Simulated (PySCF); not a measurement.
boron atom (B), doublet; SCAN/3-21G (PySCF).

Starting point, a job that works:

PySCF was given this input:
```python
from pyscf import gto, scf, dft

mol = gto.M(
    atom='''
B     0.00000000    0.00000000    0.00000000
''',
    basis='3-21g',
    spin=1,
    verbose=4,
)

mf = dft.UKS(mol)
mf.xc = 'scan'
mf.kernel()
```

It converges to -24.49599 Eh.

Edit:
```diff
 mf = dft.UKS(mol)
-mf.xc = 'scan'
+mf.xc = 'san'
 mf.kernel()
```

### Question
Predict the outcome of the edited job.

### Answer
The functional is misspelt as san. The program stops before any SCF cycle: `KeyError: "LibXCFunctional: name 'SAN' not found."`.

Edit:
```diff
 mf.xc = 'scan'
-mf.kernel()
+mf.kernel
+print('E =', mf.e_tot)
```

### Question
Predict the outcome of the edited job.

### Answer
mf.kernel was named but not called. No SCF is run; the script ends without an error and prints an energy of 0.

Edit:
```diff
     spin=1,
+    max_memory=4,
 )
```

### Question
What happens when this is run?

### Answer
max_memory was typed in GB, but PySCF reads MB. The run ends without an error and gives nearly the same energy, -24.49592 Eh against the correct input's -24.49599 Eh. The small difference is numerical noise, not a loss of accuracy from the memory limit: the singly occupied 2p orbital can settle in any direction, and on the finite DFT grid the energy depends slightly on that direction.

Edit:
```diff
     basis='3-21g',
-    spin=1,
 )
```

### Question
Predict the outcome of the edited job.

### Answer
spin was left out for an open shell. The program stops before any SCF cycle: `RuntimeError: Electron number 5 and spin 0 are not consistent`.
